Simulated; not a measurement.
Species: the oganesson ion Og27+. Configuration: [Xe] 4f14 5d(3/2: 4, 5/2: 5) 5f(5/2: 6, 7/2: 6) 6s2 (not the ground configuration).

Method: Dirac Kohn-Sham, BLYP, spin-unpolarised, spherical densities, finite nucleus; Fermi nuclear charge, rms radius 6.14 fm (estimated from 0.836 A^(1/3) + 0.57 fm); computed with a radial shooting solver on a logarithmic mesh with Libxc functionals.

Energy parts (eV):
part                       energy
total                 -1484473.16
kinetic                2272346.98
electron-nucleus      -4191138.53
Hartree                 454999.50
exchange-correlation    -20681.11

Orbitals (lengths in bohr, moments of r in powers of bohr; <r^-3> diverges for s and p1/2; r(90%) holds 90 % of the orbital's charge):
1s1/2: occ. 2; eigenvalue (eV) -222247.0; r(90%) 0.0171; small-component weight 2.36e-01
2s1/2: occ. 2; eigenvalue (eV) -46948.24; r(90%) 0.0590; small-component weight 5.92e-02
2p1/2: occ. 2; eigenvalue (eV) -46069.50; r(90%) 0.0489; small-component weight 6.05e-02
2p3/2: occ. 4; eigenvalue (eV) -31288.63; <r^-3> 91180; r(90%) 0.0685; small-component weight 4.34e-02
3s1/2: occ. 2; eigenvalue (eV) -13228.01; r(90%) 0.145; small-component weight 2.09e-02
3p1/2: occ. 2; eigenvalue (eV) -12736.77; r(90%) 0.137; small-component weight 2.11e-02
3p3/2: occ. 4; eigenvalue (eV) -9126.610; <r^-3> 25490; r(90%) 0.172; small-component weight 1.61e-02
3d3/2: occ. 4; eigenvalue (eV) -8296.022; <r^-3> 4637; r(90%) 0.152; small-component weight 1.60e-02
3d5/2: occ. 6; eigenvalue (eV) -7725.291; <r^-3> 2928; r(90%) 0.160; small-component weight 1.50e-02
4s1/2: occ. 2; eigenvalue (eV) -4348.577; r(90%) 0.298; small-component weight 8.28e-03
4p1/2: occ. 2; eigenvalue (eV) -4093.538; r(90%) 0.294; small-component weight 8.26e-03
4p3/2: occ. 4; eigenvalue (eV) -3042.999; <r^-3> 7700; r(90%) 0.358; small-component weight 6.31e-03
4d3/2: occ. 4; eigenvalue (eV) -2633.663; <r^-3> 1386; r(90%) 0.353; small-component weight 6.07e-03
4d5/2: occ. 6; eigenvalue (eV) -2474.672; <r^-3> 840.6; r(90%) 0.369; small-component weight 5.70e-03
4f5/2: occ. 6; eigenvalue (eV) -1940.463; <r^-3> 233.1; r(90%) 0.348; small-component weight 5.34e-03
4f7/2: occ. 8; eigenvalue (eV) -1892.707; <r^-3> 208.6; r(90%) 0.355; small-component weight 5.19e-03
5s1/2: occ. 2; eigenvalue (eV) -1651.781; r(90%) 0.568; small-component weight 3.30e-03
5p1/2: occ. 2; eigenvalue (eV) -1531.574; r(90%) 0.576; small-component weight 3.22e-03
5p3/2: occ. 4; eigenvalue (eV) -1209.441; <r^-3> 2389; r(90%) 0.690; small-component weight 2.44e-03
5d3/2: occ. 4; eigenvalue (eV) -1028.817; <r^-3> 404.3; r(90%) 0.723; small-component weight 2.22e-03
5d5/2: occ. 5; eigenvalue (eV) -983.3966; <r^-3> 242.5; r(90%) 0.752; small-component weight 2.08e-03
5f5/2: occ. 6; eigenvalue (eV) -762.6187; <r^-3> 57.97; r(90%) 0.818; small-component weight 1.74e-03
5f7/2: occ. 6; eigenvalue (eV) -750.9713; <r^-3> 51.64; r(90%) 0.831; small-component weight 1.69e-03
6s1/2: occ. 2; eigenvalue (eV) -790.6616; r(90%) 1.02; small-component weight 1.33e-03

The highest occupied level is 5f7/2 at -750.97 eV. The electron density at the nucleus is 6.104e+07 e/bohr^3. The density falls to 0.001 e/bohr^3 at r = 1.56 bohr.

The calculation behind this took 0.13 s (wall time) on one thread (processor not recorded).
